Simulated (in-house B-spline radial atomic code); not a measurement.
## Removing one electron from the actinium ion Ac⁶¹⁺

Closed shell [Ar] 3d10. Computed with an all-electron radial atomic-structure program (B-spline basis): Koopmans values of Dirac-Hartree-Fock plus a diagonal self-energy, in second order or with its direct term screened (direct RPA, with the hole-particle interaction, or full time-dependent Hartree-Fock), linearised in energy; no-pair Dirac-Coulomb Hamiltonian, finite nucleus. Shifts add to the Koopmans value (the ΔSCF shift is orbital relaxation alone); the final value takes TDHF screening with Breit and QED.

Command:
```bash
python run_mb.py task.json out
```
Settings (nuclear radius in fm, box in bohr, cutoff in hartree):
```
basis_form          2
Z                   89
core_configuration  [Ar] 3d10
rms_radius          5.66974
mass_number         227
speed_of_light      137.036
box_radius          2.213
lmax                7
intervals           55
virtual_cutoff      31684.0
```

Time taken, with all properties: 16 s on 1 thread of Intel(R) Xeon(R) Platinum 8488C, with other jobs on the host.

Energies in eV:

| subshell | Koopmans | ΔSCF shift | second order | direct RPA | hole-particle | TDHF | Breit + QED | final |
| --- | --- | --- | --- | --- | --- | --- | --- | --- |
| 3d5/2 | 6777.10 | -3.809 | ? | ? | ? | ? | ? | ? |
| 3d3/2 | 6942.15 | -4.284 | -2.698 | -2.055 | -2.273 | -2.307 | -8.861 | 6930.98 |
| 3p3/2 | 7439.24 | -2.839 | -4.404 | -3.647 | -3.917 | -3.951 | -11.934 | 7423.35 |
| 3p1/2 | 8232.39 | -3.808 | -6.601 | -5.402 | -5.856 | -5.913 | -20.449 | 8206.03 |
| 3s1/2 | 8557.84 | -3.056 | -6.919 | -5.772 | -6.244 | -6.295 | -21.271 | 8530.27 |

(1) What does the self-energy do to 3d5/2?

Results:

(1) It shifts the removal energy by -2.253 eV in second order, -1.696 with direct RPA, -1.891 with the hole-particle term and -1.919 with TDHF screening (quasi-particle weight 0.999); Breit and QED add -6.442 eV. The final value is 6768.74 eV, against 6767 ± 12 eV (NIST, tabulated theory).
